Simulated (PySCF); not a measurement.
Lowest triplet excitation (TDA) (eV) of eight compounds of closed-shell metals: TDA-PBE beside TDA-M06-2X, computed with PySCF for isolated molecules in the bases named; differences from unrounded values. The eight are the first of their class met in an unordered collection, after screening for sound electronic states; none was chosen by its value. Each molecule has one DFT geometry for both levels.

```json
[
 {"molecule": "Al(H)(F)2(AsH3) (AlAsF2H4), SMILES [AsH3].[F][AlH][F] (of its parts, which are bonded in the computed structure), neutral, multiplicity 1", "basis": "def2-SVPD", "TDA-M06-2X": "6.25", "TDA-PBE": "5.63", "difference": "-0.62"},
 {"molecule": "CH₅NSZn, SMILES C[S][Zn][NH2]", "basis": "def2-SVPD", "TDA-M06-2X": "4.64", "TDA-PBE": "3.91", "difference": "-0.73"},
 {"molecule": "GaFClBr, SMILES [F][Ga]([Br])[Cl]", "basis": "def2-SVPD", "TDA-M06-2X": "5.60", "TDA-PBE": "4.51", "difference": "-1.10"},
 {"molecule": "Ga(F)(SiH3)2 (FGaH6Si2), SMILES [F][Ga]([SiH3])[SiH3]", "basis": "def2-SVPD", "TDA-M06-2X": "3.34", "TDA-PBE": "3.21", "difference": "-0.13"},
 {"molecule": "Mg(iPr)(OH) (C3H8MgO), SMILES [OH][Mg][CH](C)C", "basis": "def2-SVPD", "TDA-M06-2X": "3.53", "TDA-PBE": "3.43", "difference": "-0.10"},
 {"molecule": "Al(Cl)2(Me)(OH2) (CH5AlCl2O), SMILES O.[CH3][Al]([Cl])[Cl] (of its parts, which are bonded in the computed structure), neutral, multiplicity 1", "basis": "def2-SVPD", "TDA-M06-2X": "6.74", "TDA-PBE": "5.37", "difference": "-1.37"},
 {"molecule": "Ga(H)2(Me)(NH3) (CH8GaN), SMILES N.[GaH2][CH3] (of its parts, which are bonded in the computed structure), neutral, multiplicity 1", "basis": "def2-SVPD", "TDA-M06-2X": "5.99", "TDA-PBE": "4.78", "difference": "-1.21"},
 {"molecule": "GaH3O2Se, SMILES [OH][Ga]([OH])[SeH]", "basis": "def2-SVPD", "TDA-M06-2X": "4.89", "TDA-PBE": "3.99", "difference": "-0.90"}
]
```

TDA-PBE lies below TDA-M06-2X in 8 and above it in 0 of the eight; the mean signed difference is -0.77 and the largest -1.37 eV.
